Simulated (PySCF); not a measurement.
**Computed spin Hamiltonian**

Species: C7H13 (doublet state).
Cartesian coordinates in Å at the GFN2-xTB level; atoms count from 1:
```xyz
20
C7H13 angstrom
C     -1.5697    1.8878   -0.0325
C     -0.8267    0.6442    0.2519
C     -1.6218   -0.4155   -0.4765
C     -2.4279   -1.2828    0.1121
C      0.6224    0.6832   -0.2489
C      1.3622   -0.6190    0.0465
C      2.7957   -0.5855   -0.4687
H     -1.4461    2.3794   -0.9789
H     -2.3947    2.1813    0.5869
H     -0.8430    0.4261    1.3244
H     -1.5347   -0.3856   -1.5544
H     -3.0066   -1.9950   -0.4518
H     -2.5367   -1.3205    1.1835
H      1.1403    1.5152    0.2337
H      0.6242    0.8693   -1.3254
H      0.8264   -1.4497   -0.4185
H      1.3671   -0.7930    1.1252
H      3.3510    0.2258   -0.0027
H      2.8097   -0.4337   -1.5458
H      3.3036   -1.5213   -0.2469
```

The hyperfine couplings belong to this conformer and change with its torsions.

The species is `[CH2][C@@H](C=C)CCC` [radical].

Theory: UKS B3LYP, pcH-1 on C H, non-relativistic, mean-field spin-orbit, GIAO in PySCF. One conformer (not necessarily the lowest) at the GFN2-xTB geometry, without solvent, vibrations or thermal averaging. A GFN2-xTB geometry isn't a minimum of the functional, and hyperfine couplings can be far from their values at a DFT geometry. The SCF solution wasn't tested for stability.

| Property | Result |
| --- | --- |
| g1, g2, g3 | 2.00219, 2.00268, 2.00275 |
| g_iso | 2.00254 |
| Form of g | close to axial: the two nearest values differ by 12 % of g3 − g1 |
| ⟨S²⟩ | 0.7552 (exact 0.7500) |
| α and β electrons | 28, 27 |
| HOMO–LUMO gap, α and β orbitals | 5.88, 5.49 eV |
| Total energy | -274.51878 Eh |
| Basis functions | 305 |

Isotropic coupling and dipolar principal values T1 to T3, in mT; ρ(0) is the spin density at the nucleus (MHz turned into mT with g_iso):

```json
{"atom": "C1", "isotope": "13C", "a_iso": "3.30", "T1": "-2.84", "T2": "-2.80", "T3": "5.64", "Mulliken spin population": "1.05", "ρ(0) (bohr⁻³)": "0.0823"}
{"atom": "C2", "isotope": "13C", "a_iso": "-0.89", "T1": "-0.10", "T2": "0.02", "T3": "0.07", "Mulliken spin population": "-0.07", "ρ(0) (bohr⁻³)": "-0.0223"}
{"atom": "C3", "isotope": "13C", "a_iso": "2.67", "T1": "-0.41", "T2": "-0.06", "T3": "0.47", "Mulliken spin population": "-0.02", "ρ(0) (bohr⁻³)": "0.0667"}
{"atom": "C4", "isotope": "13C", "a_iso": "0.29", "T1": "-0.31", "T2": "-0.26", "T3": "0.57", "Mulliken spin population": "0.11", "ρ(0) (bohr⁻³)": "0.0072"}
{"atom": "C5", "isotope": "13C", "a_iso": "0.73", "T1": "-0.08", "T2": "-0.08", "T3": "0.16", "Mulliken spin population": "0.01", "ρ(0) (bohr⁻³)": "0.0181"}
{"atom": "C6", "isotope": "13C", "a_iso": "0.04", "T1": "-0.02", "T2": "-0.02", "T3": "0.04", "Mulliken spin population": "0.00", "ρ(0) (bohr⁻³)": "0.0010"}
{"atom": "C7", "isotope": "13C", "a_iso": "0.03", "T1": "-0.01", "T2": "-0.01", "T3": "0.02", "Mulliken spin population": "0.00", "ρ(0) (bohr⁻³)": "0.0007"}
{"atom": "H8", "isotope": "1H", "a_iso": "-2.14", "T1": "-1.37", "T2": "-0.01", "T3": "1.37", "Mulliken spin population": "-0.04", "ρ(0) (bohr⁻³)": "-0.0134"}
{"atom": "H9", "isotope": "1H", "a_iso": "-2.09", "T1": "-1.36", "T2": "-0.01", "T3": "1.37", "Mulliken spin population": "-0.04", "ρ(0) (bohr⁻³)": "-0.0131"}
{"atom": "H10", "isotope": "1H", "a_iso": "0.73", "T1": "-0.19", "T2": "-0.14", "T3": "0.33", "Mulliken spin population": "0.01", "ρ(0) (bohr⁻³)": "0.0046"}
{"atom": "H11", "isotope": "1H", "a_iso": "-0.01", "T1": "-0.14", "T2": "-0.10", "T3": "0.24", "Mulliken spin population": "0.00", "ρ(0) (bohr⁻³)": "-0.0001"}
{"atom": "H12", "isotope": "1H", "a_iso": "-0.06", "T1": "-0.16", "T2": "-0.04", "T3": "0.20", "Mulliken spin population": "0.00", "ρ(0) (bohr⁻³)": "-0.0004"}
{"atom": "H13", "isotope": "1H", "a_iso": "-0.19", "T1": "-0.11", "T2": "-0.02", "T3": "0.13", "Mulliken spin population": "0.00", "ρ(0) (bohr⁻³)": "-0.0012"}
{"atom": "H14", "isotope": "1H", "a_iso": "-0.06", "T1": "-0.16", "T2": "-0.09", "T3": "0.24", "Mulliken spin population": "0.00", "ρ(0) (bohr⁻³)": "-0.0004"}
{"atom": "H15", "isotope": "1H", "a_iso": "-0.06", "T1": "-0.11", "T2": "-0.10", "T3": "0.21", "Mulliken spin population": "0.00", "ρ(0) (bohr⁻³)": "-0.0004"}
{"atom": "H16", "isotope": "1H", "a_iso": "0.00", "T1": "-0.04", "T2": "-0.03", "T3": "0.07", "Mulliken spin population": "0.00", "ρ(0) (bohr⁻³)": "0.0000"}
{"atom": "H17", "isotope": "1H", "a_iso": "0.02", "T1": "-0.04", "T2": "-0.03", "T3": "0.07", "Mulliken spin population": "0.00", "ρ(0) (bohr⁻³)": "0.0002"}
{"atom": "H18", "isotope": "1H", "a_iso": "0.00", "T1": "-0.02", "T2": "-0.02", "T3": "0.04", "Mulliken spin population": "0.00", "ρ(0) (bohr⁻³)": "0.0000"}
{"atom": "H19", "isotope": "1H", "a_iso": "0.00", "T1": "-0.02", "T2": "-0.02", "T3": "0.04", "Mulliken spin population": "0.00", "ρ(0) (bohr⁻³)": "0.0000"}
{"atom": "H20", "isotope": "1H", "a_iso": "0.02", "T1": "-0.01", "T2": "-0.01", "T3": "0.03", "Mulliken spin population": "0.00", "ρ(0) (bohr⁻³)": "0.0001"}
```

The largest Mulliken spin populations are on C1 (+1.05), C4 (+0.11) and C2 (-0.07). C1 is the only atom above +0.15. The angles at C1 add up to 358.4°, so it is nearly planar; its axial dipolar tensor and the negative couplings of its protons fit spin in a p orbital normal to that plane.

Axes: g1 points within 14° of the C4–H12 bond and g3 points within 10° of the C1–H9 bond.

Under fast tumbling the dipolar parts average out, and these isotropic splittings remain: 2 × 1H (H8/H9, I = 1/2, 3 lines) with 2.11 mT, 1 × 1H (H10, I = 1/2, 2 lines) with 0.73 mT, 1 × 1H (H13, I = 1/2, 2 lines) with 0.19 mT, 1 × 1H (H14, I = 1/2, 2 lines) with 0.06 mT, 1 × 1H (H12, I = 1/2, 2 lines) with 0.06 mT and 1 × 1H (H15, I = 1/2, 2 lines) with 0.06 mT.

Class means assume fast exchange of nuclei equivalent by connectivity; if that motion is slow, each nucleus keeps its own coupling.

The 13C coupling of C1 (92.5 MHz) shows only in satellite lines or after enrichment, since that isotope makes up about 1.07 % of natural carbon.

Examples of negative spin density at the nucleus (bohr⁻³): C2 (-0.0223), H8/H9 (-0.0133) and H13 (-0.0012).

Time: 66 s (grids of density and orbitals included); peak memory 0.97 GiB. Hardware: one thread of an Arm Neoverse V2, shared host with 192 logical CPUs at a one-minute load of 22.
